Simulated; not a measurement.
The same group exchange along the group B, Al, Ga, In.

Gas-phase electronic energies from the program, PBE0-D4/def2-TZVP geometries. CCSD(T)/CBS adds triple-zeta CCSD(T) − MP2 to the extrapolated MP2 energy (def2 sets, frozen cores). This one scheme is used for every species. Functionals use def2-TZVPP. def2 core potentials past Kr. For Ga, In, Mg outer-core shells are correlated without core-valence functions, which leaves a few kJ/mol of doubt a bond. Scalar relativity is left out up to krypton.

```
                                                         reaction  CCSD(T)/CBS(def2) (kJ/mol)
                 `CBCl` + `C[CH2][MgH]` → `C[CH](C)[MgH]` + `BCl`                          67
`[CH3][AlH][Cl]` + `C[CH2][MgH]` → `C[CH](C)[MgH]` + `[AlH2][Cl]`                          60
`[CH3][GaH][Cl]` + `C[CH2][MgH]` → `C[CH](C)[MgH]` + `[Cl][GaH2]`                          55
`[CH3][InH][Cl]` + `C[CH2][MgH]` → `C[CH](C)[MgH]` + `[Cl][InH2]`                           ?
```

Q: Fill in the missing values. (Best estimate.)

A: The calculation gave: `[CH3][InH][Cl]` + `C[CH2][MgH]` → `C[CH](C)[MgH]` + `[Cl][InH2]`: +45.6 kJ/mol.

Largest T1 diagnostic: 0.014, for `[Cl][InH2]`.

Wall-clock times of runs on species here (4 to 12 atoms): PBE0-D4/def2-TZVPP single point (10 runs), 0.5 to 13 s each; PBE0-D4/def2-TZVP vibrational analysis (10 runs), 2.9 s to 5.2 min each. They ran on 2 to 4 threads of various AMD EPYC, Arm Neoverse and Intel Xeon processors (where recorded). Some hosts were shared, and the program was a development build.
